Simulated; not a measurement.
Results of a calculation; reference values are marked as such.
All-electron atom: Bk81+ in [Ne] 3s2 3p4 (the NIST ground configuration).

Code: a radial shooting solver on a logarithmic mesh with Libxc functionals. Model: scalar-relativistic Kohn-Sham, PBEsol, spin-unpolarised, spherical densities, point nucleus.

Energy parts (eV):
part                       energy
total                  -633741.05
kinetic                 807467.57
electron-nucleus      -1484528.26
Hartree                  49653.43
exchange-correlation     -6333.79

Orbitals (lengths in bohr, moments of r in powers of bohr):
| orbital | occ. | eigenvalue (eV) | <r^2> |
|---|---|---|---|
| 1s | 2 | -140031.7 | 0.0002237 |
| 2s | 2 | -32697.72 | 0.003264 |
| 2p | 6 | -27996.91 | 0.002991 |
| 3s | 2 | -12993.92 | 0.01890 |
| 3p | 4 | -11650.32 | 0.01996 |

The highest occupied level is 3p at -11650.3 eV. The density falls to 0.001 e/bohr^3 at r = 0.43 bohr. For comparison, the ionisation energy in NIST's Atomic Spectra Database is 11380 eV (theoretical). In exact Kohn-Sham theory the highest level is minus the ionisation energy, but local and semilocal functionals leave it too shallow, through self-interaction and a potential that decays too fast; potentials with the right tail come closer.

Beside tabulated values, note that spin-unpolarised runs miss the spin-polarisation part of the exchange energy of open shells, and scalar-relativistic runs lack spin-orbit coupling.

Timing: the run behind this took 0.08 s of wall time on one thread (processor not recorded).
